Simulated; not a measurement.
The numbers below are computed, except where a source is named.
The mean radii <r> (bohr) of the occupied orbitals of an atom or ion are listed with their occupations. Code: a radial shooting solver on a logarithmic mesh with Libxc functionals. Model: Dirac Kohn-Sham, PBE, spin-unpolarised, spherical densities, finite nucleus; Fermi nuclear charge, rms radius of each element as measured or else 0.836 A^(1/3) + 0.57 fm.

| orbital | occ. | <r> |
|---|---|---|
| 1s1/2 | 2 | 0.01143 |
| 2s1/2 | 2 | 0.04704 |
| 2p1/2 | 2 | 0.03733 |
| 2p3/2 | 4 | 0.04918 |
| 3s1/2 | 2 | 0.1234 |
| 3p1/2 | 2 | 0.1149 |
| 3p3/2 | 4 | 0.1361 |
| 3d3/2 | 4 | 0.1165 |
| 3d5/2 | 6 | 0.1225 |
| 4s1/2 | 2 | 0.2655 |
| 4p1/2 | 2 | 0.2619 |
| 4p3/2 | 4 | 0.3017 |
| 4d3/2 | 4 | 0.2945 |
| 4d5/2 | 6 | 0.3057 |
| 4f5/2 | 6 | 0.2869 |
| 4f7/2 | 8 | 0.2922 |
| 5s1/2 | 2 | 0.5342 |
| 5p1/2 | 2 | 0.5475 |
| 5p3/2 | 4 | 0.6272 |
| 5d3/2 | 4 | 0.6740 |
| 5d5/2 | 6 | 0.6987 |
| 6s1/2 | 2 | 1.077 |
| 6p1/2 | 2 | 1.144 |
| 5f5/2 | 6 | 0.8374 |
| 5f7/2 | 3 | 0.8522 |
| 6p3/2 | 1 | 1.297 |

Name the element and its charge.

Answer. Z = 103, lawrencium, charge +11: Lr11+ in [Hg] 5f(5/2: 6, 7/2: 3) 6p(1/2: 2, 3/2: 1). The 1s radius gives Z: for a bare nucleus <r> = (2 gamma + 1)/(2Z) with gamma = sqrt(1 - (Z/c)^2), 0.01126 bohr for Z = 103, and screening makes it slightly larger (0.01143 here). The occupations add up to 92, and the charge is Z minus that.

Timing: the run behind this took 0.2 s of wall time on one thread (processor not recorded).
